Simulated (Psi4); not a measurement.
phenol (C$_{6}$H$_{6}$O), singlet, at a GFN2-xTB geometry. Base run: B3LYP/6-31G* in Psi4.

Geometry (Å):
```xyz
13

O      2.2593    -0.2989    -0.2871
C      0.9224    -0.1105    -0.1121
C      0.0573    -1.1255    -0.5089
C     -1.3052    -0.9696    -0.3467
C     -1.8189     0.1913     0.2090
C     -0.9583     1.2001     0.6034
C      0.4084     1.0539     0.4453
H      2.7420     0.4749     0.0274
H      0.4739    -2.0222    -0.9395
H     -1.9716    -1.7607    -0.6566
H     -2.8846     0.3083     0.3337
H     -1.3492     2.1086     1.0376
H      1.0811     1.8440     0.7542
```
All else is at Psi4's defaults (density fitting; Cartesian or spherical functions as each basis is defined).

The base run was repeated with changes; each row names its change, and settings that it needs were set with it.

```tsv
change	basis functions	E (Eh)	dipole (D)	core-seconds (rough)
base	117	-307.46383	1.35	20
basis = STO-3G	41	-303.56425	1.34	7
basis = 6-31G	75	___	___	10
basis = 3-21G	75	-305.77218	1.48	9
basis = 6-31G**	135	-307.47752	1.34	20
basis = 6-31+G*	145	-307.47902	1.41	20
basis = def2-SVPD	___	___	___	40
basis = aug-pcseg-1	___	___	1.27	50
basis = def2-TZVP	253	-307.59279	1.32	60
basis = cc-pVTZ	294	-307.58548	1.29	80
basis = pcseg-2	294	-307.59574	1.32	70
basis = def2-TZVPP	___	___	1.29	70
basis = def2-TZVPD	316	-307.59495	1.27	100
```

Some entries are withheld; supply them.


- basis = 6-31G, E (Eh): -307.38572
- basis = 6-31G, dipole (D): 1.57
- basis = def2-SVPD, basis functions: 191
- basis = def2-SVPD, E (Eh): -307.26832
- basis = def2-SVPD, dipole (D): 1.30
- basis = aug-pcseg-1, basis functions: 215
- basis = aug-pcseg-1, E (Eh): -307.43131
- basis = def2-TZVPP, basis functions: 301
- basis = def2-TZVPP, E (Eh): -307.59662

Totals compare only among sets that treat the same electrons; sets with core potentials leave the core out.
